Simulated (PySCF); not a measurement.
NICS in one family of compounds.

Probes without a nucleus sit at each ring's centroid and 1 Å off its mean plane on both sides; NICS is minus the shielding there, NICSzz its component along the normal. Level: GIAO PBE0/pcSseg-1 (PySCF, non-relativistic, gas phase) on the GFN2-xTB geometries, one conformer each. Atom numbers follow the mapped SMILES.

**Question.** Order these rings by mean NICS(1)zz, lowest (most negative) first (ppm).
A. ring C5–C6–C7–C8–S9 in `[CH3:1][O:2][C:3](=[O:4])[c:5]1[cH:6][cH:7][cH:8][s:9]1`
B. ring C2–C3–C4–C5–S6 in `[OH:1][c:2]1[cH:3][cH:4][cH:5][s:6]1`
C. ring C3–C4–C5–C6–S7 in `[SiH3:1][S:2][c:3]1[cH:4][cH:5][cH:6][s:7]1`
D. ring C3–C4–C5–C6–S7 in `[CH3:1][NH:2][c:3]1[cH:4][cH:5][cH:6][s:7]1`

**Answer.** A (-26.0), C (-25.0), B (-22.4), D (-20.9).

```csv
SMILES,ring,NICS(0),NICS(1),NICS(1)zz,HOMA,rms pucker (Å),ring atoms with four or more neighbours
COC(=O)c1cccs1,5-membered ring with S; formal bonds all aromatic,-12.2,-11.3,-26.0,0.86,0.00,0
[SiH3]Sc1cccs1,5-membered ring with S; formal bonds all aromatic,-12.5,-10.9,-25.0,0.77,0.00,0
Oc1cccs1,5-membered ring with S; formal bonds all aromatic,-12.5,-9.9,-22.4,0.73,0.00,0
CNc1cccs1,5-membered ring with S; formal bonds all aromatic,-11.5,-9.4,-20.9,0.73,0.00,0
```

NICS(0) gives another order. The isotropic NICS(1) gives the same order. Over the 4 rings with a HOMA value its correlation coefficient with NICS(1)zz is -0.88. HOMA uses Krygowski's 1993 parameters. NICS(1) and NICS(1)zz are means over the two faces.

Timing: 4 timed runs behind this (PBE0/pcSseg-1 NMR shielding; inputs of 10 to 15 atoms) took 10 to 30 s of wall time each, on one thread (processor not recorded).
